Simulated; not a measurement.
Reactions of H₆N₃Y, SMILES `[NH2][Y]([NH2])[NH2]`.

Program: an electronic-structure code. Geometries: PBE0-D4/def2-TZVP. ΔE: electronic, gas phase. CBS: MP2 limit from def2 TZ/QZ plus the TZ coupled-cluster correction, frozen cores. Double bonds are as drawn, so ΔE can hold a change between cis and trans. def2 core potentials past Kr. For Ga, Ge, Ti, Y outer-core shells are correlated without core-valence functions, which leaves a few kJ/mol of doubt a bond. Scalar relativity is left out up to krypton. One conformer a species, not always the lowest.

| reaction | MP2/CBS(def2) (kJ/mol) | CCSD(T)/CBS(def2) (kJ/mol) |
| --- | --- | --- |
| `[NH2][Y]([NH2])[NH2]` + `[CH3][GeH]([NH2])[NH2]` → `[CH3][Y]([NH2])[NH2]` + `[NH2][GeH]([NH2])[NH2]` | 95 | 92 |
| `[NH2][Y]([NH2])[NH2]` + `[F][Ga]([Cl])[Cl]` → `[NH2][Y]([NH2])[Cl]` + `[NH2][Ga]([F])[Cl]` | -89 | -88 |
| `[NH2][Y]([NH2])[NH2]` + `[NH2][Ti]([Cl])([Cl])[Cl]` → `[NH2][Y]([NH2])[Cl]` + `[NH2][Ti]([NH2])([Cl])[Cl]` | -66 | -73 |
| `[NH2][Y]([NH2])[NH2]` + `C/C(S)=C/O` → `[NH2][Y]([NH2])[OH]` + `C/C(S)=C/N` | -110 | -103 |
| `[NH2][Y]([NH2])[NH2]` + `CCNCN` → `[CH3][Y]([NH2])[NH2]` + `NCNCN` | 143 | 138 |
| `[NH2][Y]([NH2])[NH2]` + `CSCF` → `[NH2][Y]([NH2])[F]` + `CSCN` | -160 | -154 |
| `[NH2][Y]([NH2])[NH2]` + `[OH][AlH][SiH2]O` → `[NH2][Y]([NH2])[OH]` + `[NH2][AlH][SiH2]O` | -41 | -40 |

Largest T1 diagnostic: 0.025, for `[NH2][Ti]([NH2])([Cl])[Cl]`.

Wall times of runs on species here (4 to 15 atoms): PBE0-D4/def2-TZVP relaxation (19 runs), 13 to 48 s each; PBE0-D4/def2-TZVP vibrational analysis (15 runs), 30 s to 3.4 min each. They ran on 2 to 4 threads of various AMD EPYC, Arm Neoverse and Intel Xeon processors (where recorded). Some hosts were shared, and the program was a development build.
